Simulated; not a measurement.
Reactions of CH$_{4}$FNO$_{2}$, SMILES `NC(O)(O)F`.

Computed with an electronic-structure code on PBE0-D4/def2-TZVP structures; ΔE is electronic, products minus reactants. CCSD(T)/CBS is the MP2 limit (def2-TZVPP, def2-QZVPP) plus CCSD(T) − MP2 in def2-TZVPP, frozen cores. This one scheme is used for every species, atoms too. DFT in def2-TZVPP. Open shells (•) are unrestricted, without spin–orbit coupling. Spin–orbit coupling would lower the free atoms: a little for C, F, O. Each species was taken in one conformer, which may not be the lowest.

```
                                         reaction  HF/CBS(def2) (eV)  B2PLYP (eV)
                `NC(O)(O)F` + H₂ → `OC(O)F` + NH₃              -0.48        -0.40
`NC(O)(O)F` + `N[SiH3]` → `OC(O)(F)N[SiH3]` + NH₃               0.09         0.04
                `NC(O)(O)F` + H₂ → `NC(O)O` + H–F              -0.28        -0.31
            `NC(O)(O)F` + NH₃ → `NC(N)(O)O` + H–F               0.41         0.27
            `NC(O)(O)F` + H–F → `NC(O)(F)F` + H₂O              -0.03         0.03
         `NC(O)(O)F` → C• + F• + 4 H• + N• + 2 O•              23.15        35.19
  `NC(O)(O)F` + silanol → `NC(O)(F)O[SiH3]` + H₂O               0.09         0.07
```

(1) Give the CCSD(T)/CBS values in the same order. (Estimate.)

Largest T1 diagnostic: 0.011, for `NC(O)(F)O[SiH3]`.

Results:

(1) The calculation gave: -0.37, -0.01, -0.39, 0.15, 0.08, 35.69, 0.00 eV.

Wall-clock times of runs on species here (2 to 12 atoms): CCSD(T)/def2-QZVPP single point (5 runs), 0.15 to 49 s each; PBE0-D4/def2-TZVP relaxation (13 runs), 0.15 s to 2.7 min each; MP2/def2-QZVPP single point (8 runs), 4.3 to 43 s each; CCSD(T)/def2-TZVPP single point (13 runs), 0.1 s to 8.2 min each. They ran on 2 to 4 threads of various AMD EPYC and Arm Neoverse processors (where recorded). Some hosts were shared, and the program was a development build.
